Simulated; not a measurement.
Exchange energies: the exact (Fock) value of the Kohn-Sham orbitals and density-functional approximations, in hartree. Species: Yb [Xe] 4f14 6s2; Be [He] 2s2; Hf4+ [Xe] 4f14; Pm13+ [Kr] 4d10 5s2. Calculated with a radial shooting solver on a logarithmic mesh with Libxc functionals: non-relativistic Kohn-Sham, r2SCAN, spin-polarised, spherical densities, point nucleus; meta-GGA in the generalised Kohn-Sham scheme. Every spin shell is full or empty, so the densities are truly spherical. Functionals are evaluated on that one density, not self-consistently.

\begin{tabular}{lrrrr}
functional & Yb & Be & Hf4+ & Pm13+ \\ \hline
exact & -275.890 & -2.66471 & -288.369 & -208.978 \\
LDA & -265.38 & -2.3124 & -277.25 & -199.36 \\
PBEsol & -271.34 & -2.5194 & -283.40 & -204.50 \\
PW91 & -276.75 & -2.6453 & -288.97 & -208.99 \\
OPTX & -281.37 & -2.6648 & -293.94 & -212.00 \\
G96 & -277.85 & -2.6580 & -290.16 & -209.79 \\
APBE & -277.39 & -2.6782 & -289.62 & -209.60 \\
TPSS & -275.51 & -2.6766 & -287.68 & -208.29 \\
MS2 & -274.76 & -2.6796 & -286.90 & -207.69 \\
Tao-Mo & -274.29 & -2.6807 & -286.42 & -207.26 \\
\end{tabular}

Run times: 4 timed runs behind this took 0.1 to 0.33 s of wall time each, on one thread (processor not recorded).
